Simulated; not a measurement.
Values are calculated unless marked as measured or tabulated.
The francium ion Fr3+, 84 electrons, occupied as [Hg] 6p4.

Level of theory: Dirac Kohn-Sham, PBE, spin-unpolarised, spherical densities, finite nucleus; open shells are shared between the two j in proportion to 2j + 1; Fermi nuclear charge, rms radius 5.6951 fm (a radial shooting solver on a logarithmic mesh with Libxc functionals).

Energy parts (eV):
| part | energy |
|---|---|
| total | -661678.61 |
| kinetic | 787713.21 |
| electron-nucleus | -1686160.88 |
| Hartree | 248523.46 |
| exchange-correlation | -11754.40 |

Orbitals (lengths in bohr, moments of r in powers of bohr; r(90%) holds 90 % of the orbital's charge):
orbital     occ.  eigenvalue (eV)  r(90%)  small-component weight
1s1/2          2        -101129.2  0.0273                1.12e-01
2s1/2          2        -18506.47  0.0969                2.61e-02
2p1/2          2        -17825.08  0.0843                2.62e-02
2p3/2          4        -14916.31  0.0969                2.26e-02
3s1/2          2        -4585.427   0.236                8.87e-03
3p1/2          2        -4273.530   0.227                8.83e-03
3p3/2          4        -3613.526   0.251                7.78e-03
3d3/2          4        -3105.039   0.226                7.67e-03
3d5/2          6        -2967.482   0.233                7.40e-03
4s1/2          2        -1130.403   0.502                3.14e-03
4p1/2          2        -991.8829   0.507                3.04e-03
4p3/2          4        -824.9193   0.557                2.64e-03
4d3/2          4        -600.2486   0.572                2.43e-03
4d5/2          6        -569.1760   0.587                2.33e-03
4f5/2          6        -275.5003   0.618                1.98e-03
4f7/2          8        -267.8792   0.626                1.94e-03
5s1/2          2        -248.5427    1.06                9.32e-04
5p1/2          2        -197.6046    1.13                8.43e-04
5p3/2          4        -161.8023    1.25                7.11e-04
5d3/2          4         -88.0365    1.49                5.27e-04
5d5/2          6         -83.0343    1.54                4.98e-04
6s1/2          2         -54.4074    2.43                2.07e-04
6p1/2    1.33333         -40.8351    2.76                1.62e-04
6p3/2    2.66667         -35.3276    3.06                1.33e-04
6d3/2          0         -19.5578    4.24                7.23e-05
6d5/2          0         -19.0277    4.35                6.94e-05
7s1/2          0         -19.0276    5.16                5.37e-05
5f5/2          0         -16.5539    3.48                1.33e-04
5f7/2          0         -16.2804    3.55                1.27e-04
7p1/2          0         -15.2229    5.89                4.34e-05

The highest occupied level is 6p3/2 at -35.328 eV. For comparison, the ionisation energy in NIST's Atomic Spectra Database is 39 eV (theoretical). In exact Kohn-Sham theory the highest level is minus the ionisation energy, but local and semilocal functionals leave it too shallow, through self-interaction and a potential that decays too fast; potentials with the right tail come closer. The electron density at the nucleus is 4.087e+06 e/bohr^3.

Beside tabulated values, note that spin-unpolarised runs miss the spin-polarisation part of the exchange energy of open shells.

Timing: the run behind this needed 0.18 s on one thread of Arm Neoverse V2. The host was shared with other jobs, which can slow a run.
